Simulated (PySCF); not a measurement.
Compound: CH₈B₂GeO.
Atom-mapped SMILES: `[BH2:1][CH2:2][BH:3][O:4][GeH3:5]` (hydrogens: H6, H7 on B1; H8, H9 on C2; H10 on B3; H11, H12, H13 on Ge5)

Computed by this run: PySCF 2.14.0, PBE0-D3(BJ)/def2-SVP geometry optimisation, gas phase; density fitting, grid level 1; the optimiser is geomeTRIC in internal coordinates, started from a GFN2-xTB structure with every atom displaced at random (about 0.01 Å).

Step 0: E = -61062.8658 eV
```
atom  x, y, z in Å  |  force x, y, z in eV/Å
B1     -1.7925   -0.1148    1.0459   -0.698   1.244  -1.698
C2     -1.3018    0.0118   -0.4226    0.447   0.264   0.852
B3     -0.1327    1.0910   -0.3509    1.228  -1.305   0.503
O4      1.1607    0.7635   -0.0169   -2.338   1.757  -0.893
Ge5     2.1124   -0.5867    0.4837    0.543  -0.587   0.521
H6     -1.3137   -0.8384    1.7845    0.890  -1.278   1.233
H7     -2.6532    0.6162    1.4258   -0.348   0.252   0.266
H8     -2.0349    0.3700   -1.1270   -0.645   0.368  -0.345
H9     -0.8707   -0.9141   -0.7623    0.454  -0.815  -0.309
H10    -0.3207    2.2300   -0.5554   -0.251   0.977  -0.230
H11     3.1584   -0.6653   -0.5609    0.842  -0.221  -0.701
H12     1.3400   -1.8563    0.6210   -0.544  -0.726   0.022
H13     2.6387   -0.1194    1.7994    0.418   0.069   0.779
```

Step 1: E = -61063.1249 eV
```
atom  x, y, z in Å  |  force x, y, z in eV/Å
B1     -1.7799   -0.1041    1.0190    0.134  -0.283   0.314
C2     -1.2623   -0.0223   -0.4268    0.059  -0.133  -0.239
B3     -0.1479    1.1130   -0.3546    0.008   0.371   0.010
O4      1.1339    0.9279   -0.0050    0.723  -1.087   0.323
Ge5     2.1052   -0.5749    0.5042   -0.346   0.657  -0.301
H6     -1.2714   -0.8908    1.8126   -0.132   0.198  -0.189
H7     -2.6304    0.6435    1.4396   -0.045   0.050  -0.004
H8     -2.0227    0.3445   -1.1366    0.039  -0.021   0.060
H9     -0.8011   -0.9649   -0.7768   -0.047   0.115   0.071
H10    -0.4307    2.2764   -0.5946   -0.108  -0.133  -0.027
H11     3.1908   -0.7474   -0.5969   -0.283   0.058   0.254
H12     1.1801   -1.8164    0.6100    0.128   0.252  -0.038
H13     2.7263   -0.1970    1.8702   -0.130  -0.046  -0.235
```

Task: Estimate the geometry and energy of step 2. (The exact step hangs on the optimiser's Hessian estimate; all steps are aligned on step 1, rigid shifts and turns removed.)

Result: E = -61063.1549 eV, largest force 0.474 eV/Å
```
atom  x, y, z in Å  |  force x, y, z in eV/Å
B1     -1.7112   -0.1208    1.0356   -0.020  -0.030   0.039
C2     -1.1885   -0.0337   -0.4132   -0.250   0.090  -0.092
B3     -0.1401    1.1666   -0.3604    0.093  -0.278   0.097
O4      1.1350    0.9425   -0.0008    0.390  -0.158   0.088
Ge5     2.0209   -0.5746    0.4897   -0.193   0.415  -0.124
H6     -1.1778   -0.8513    1.8502   -0.022   0.040  -0.071
H7     -2.6104    0.5884    1.4273   -0.005   0.021  -0.008
H8     -1.9659    0.2736   -1.1297   -0.059  -0.036   0.023
H9     -0.6725   -0.9511   -0.7403   -0.017   0.058  -0.006
H10    -0.4590    2.3127   -0.6196    0.020  -0.091   0.021
H11     3.0973   -0.7663   -0.5859    0.005  -0.011   0.007
H12     1.0422   -1.7556    0.5520    0.048  -0.006   0.009
H13     2.6201   -0.2429    1.8593    0.010  -0.013   0.016
```

The energy changes by -0.0300 eV. The first-order estimate −F·Δx gives -0.0940 eV and the mean of the old and new forces, exact on a quadratic surface, -0.0279 eV. The step makes an angle of 81° with the force vector and moves no atom by more than 0.162 Å.

The cost below is that of the whole optimisation. Hardware: one thread of an Arm Neoverse V1, on a shared host. Cost: 68 s, 0.54 GiB resident at most.
